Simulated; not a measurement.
Reactions of Cl2GeH4OSi (`Cl[SiH](Cl)[O][GeH3]`).

Program: an electronic-structure code. Geometries: PBE0-D4/def2-TZVP. ΔE: electronic, gas phase. CBS: MP2 limit from def2 TZ/QZ plus the TZ coupled-cluster correction, frozen cores. This one scheme is used for every species. DFT in def2-TZVPP. B3LYP here is the variant with VWN-RPA as its local correlation; programs differ in this. For Ge, Se outer-core shells are correlated without core-valence functions, which leaves a few kJ/mol of doubt a bond. Scalar relativity is left out up to krypton. One conformer a species, not always the lowest.

```csv
reaction,MP2/CBS(def2) (eV),PBE-D4 (eV),r2SCAN-D4 (eV),B3LYP-D4 (eV),CCSD(T)/CBS(def2) (eV)
`Cl[SiH](Cl)[O][GeH3]` + `OC(O)=S` → `OC(=S)[O][GeH3]` + `O[SiH](Cl)Cl`,0.10,0.08,0.09,0.10,0.10
`Cl[SiH](Cl)[O][GeH3]` + `[SH][GeH2][Cl]` → `[Cl][GeH2][S][GeH3]` + `O[SiH](Cl)Cl`,-0.16,-0.20,-0.13,-0.08,-0.12
`Cl[SiH](Cl)[O][GeH3]` + `N[SiH3]` → `[SiH3]N[SiH](Cl)Cl` + `[OH][GeH3]`,0.57,0.51,0.58,0.59,0.58
`Cl[SiH](Cl)[O][GeH3]` + `O[SiH2]F` → `F[SiH2]O[SiH](Cl)Cl` + `[OH][GeH3]`,0.13,0.12,0.11,0.10,0.12
`Cl[SiH](Cl)[O][GeH3]` + H₂O → `O[SiH](Cl)Cl` + `[OH][GeH3]`,0.29,0.19,0.20,0.26,0.29
`Cl[SiH](Cl)[O][GeH3]` + `C[SeH]` → `C[Se][GeH3]` + `O[SiH](Cl)Cl`,-0.19,-0.26,-0.18,-0.13,-0.15
`Cl[SiH](Cl)[O][GeH3]` + `[CH3][AlH][SH]` → `[CH3][AlH][S][GeH3]` + `O[SiH](Cl)Cl`,-0.11,-0.16,-0.10,-0.04,-0.07
`Cl[SiH](Cl)[O][GeH3]` → `[OH][Ge]([SiH3])([Cl])[Cl]`,1.49,1.12,1.34,1.31,1.42
`Cl[SiH](Cl)[O][GeH3]` + `O[SiH2]S` → `S[SiH2][O][GeH3]` + `O[SiH](Cl)Cl`,0.05,0.04,0.04,0.05,0.05
`Cl[SiH](Cl)[O][GeH3]` + `OC(F)(F)F` → `FC(F)(F)O[SiH](Cl)Cl` + `[OH][GeH3]`,0.46,0.42,0.43,0.45,0.45
```

Largest T1 diagnostic: 0.016, for `OC(O)=S`.

Wall times of runs on species here (3 to 11 atoms): PBE-D4/def2-TZVPP single point (21 runs), 0.25 to 4.3 s each on 2 to 4 threads, plus one NVIDIA H100 GPU for one of the runs; PBE0-D4/def2-TZVP vibrational analysis (17 runs), 0.8 s to 3.3 min each on 2 to 4 threads. They ran on various AMD EPYC, Arm Neoverse and Intel Xeon processors (where recorded). Some hosts and some GPUs were shared with other jobs. The program was a development build.
